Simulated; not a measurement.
Program: an electronic-structure code.

The input (input.yaml):

```yaml
crystal:
  periodic: [false, false, false]
  atoms:
    - { symbol: C, position_ang: [0.035, 2.0466, 0.3969] }
    - { symbol: "N", position_ang: [0.1794, 1.1259, 1.2104] }
    - { symbol: Si, position_ang: [0.7544, -0.4552, 0.6605] }
    - { symbol: Ge, position_ang: [-0.6425, -1.3886, -0.8143] }
    - { symbol: H, position_ang: [0.1844, 1.9669, -0.6951] }
    - { symbol: H, position_ang: [-0.3829, 3.0593, 0.7483] }
    - { symbol: H, position_ang: [2.1164, -0.286, 0.0167] }
    - { symbol: H, position_ang: [0.9785, -1.3242, 1.8321] }
    - { symbol: H, position_ang: [-2.0826, -1.5631, -0.0667] }
    - { symbol: H, position_ang: [-0.8797, -0.4608, -2.0107] }
    - { symbol: H, position_ang: [0.185, 2.1466, 0.3969] }
basis:
  gaussian: { orbitals: def2-SVP }
hamiltonian:
  xc: b3lyp
  dispersion: d4
neb:
  order_check: false
  images: 5
  f_tol: 0.05
  max_iterations: 8
  final_atoms:
    - { symbol: C, position_ang: [0.035, 2.0466, 0.3969] }
    - { symbol: "N", position_ang: [0.1794, 1.1259, 1.2104] }
    - { symbol: Si, position_ang: [0.7544, -0.4552, 0.6605] }
    - { symbol: Ge, position_ang: [2.75106, -0.32083, -0.33595] }
    - { symbol: H, position_ang: [0.1844, 1.9669, -0.6951] }
    - { symbol: H, position_ang: [-0.3829, 3.0593, 0.7483] }
    - { symbol: H, position_ang: [0.85639, -1.38347, 1.85468] }
    - { symbol: H, position_ang: [-0.26144, -1.06056, -0.22247] }
    - { symbol: H, position_ang: [2.58062, 0.67276, -1.61929] }
    - { symbol: H, position_ang: [3.78454, 0.33139, 0.5887] }
    - { symbol: H, position_ang: [3.23899, -1.66385, -0.86907] }
  initial_path: idpp
```

Launched with:

```bash
$ dft run input.yaml --threads 2 --pin off --max-ram 3072MiB --backend cpu --events-out ev --progress --plain --runs-dir out
```

Task: What happens when this is run, and what is wrong with the input?

Result: The last atom was typed 0.18 Å from the first. The program accepted the input, but its numbers aren't properties of this system. The run was cut off at its time limit.

```
WARN: NEB end point (image 0): max|allowed force component| = 1.659e3 eV/Å (the criterion of neb.relax_end_points is 1.000e-2). That is over neb.f_tol: it is no minimum, so the barrier can be far off. Relax it first
WARN: NEB end point (image 6): max|allowed force component| = 2.481e0 eV/Å (the criterion of neb.relax_end_points is 1.000e-2). That is over neb.f_tol: it is no minimum, so the barrier can be far off. Relax it first
NEB iter   1: max|band force component| = 8.788e0 eV/Å  barrier→ = 0.0000 eV  barrier← = 234.6050 eV  Δτ_max = 0.2000 Å  (221 SCF iters)
NEB iter   2: max|band force component| = 4.181e0 eV/Å  barrier→ = 0.0000 eV  barrier← = 234.6050 eV  Δτ_max = 0.2000 Å  (165 SCF iters)
NEB iter   3: max|band force component| = 3.503e0 eV/Å  barrier→ = 0.0000 eV  barrier← = 234.6050 eV  Δτ_max = 0.2000 Å  (158 SCF iters)
NEB iter   4: max|band force component| = 2.447e0 eV/Å  barrier→ = 0.0000 eV  barrier← = 234.6050 eV  Δτ_max = 0.2000 Å  (156 SCF iters)
NEB iter   5: max|band force component| = 1.841e0 eV/Å  barrier→ = 0.0000 eV  barrier← = 234.6050 eV  Δτ_max = 0.2000 Å  (149 SCF iters)
NEB iter   6: max|band force component| = 1.783e0 eV/Å  barrier→ = 0.0000 eV  barrier← = 234.6050 eV  Δτ_max = 0.2000 Å  (154 SCF iters)
Error: SIGTERM received: run cancelled behind 327 evaluations of the mean field
```

Time and hardware: the B3LYP-D4/def2-SVP path search behind this (11 atoms in its input) was stopped at its time limit after 90 s of wall time on 2 threads of Arm Neoverse V2, with a peak memory of 0.28 GiB. The host was shared with other jobs. The program was a development build.
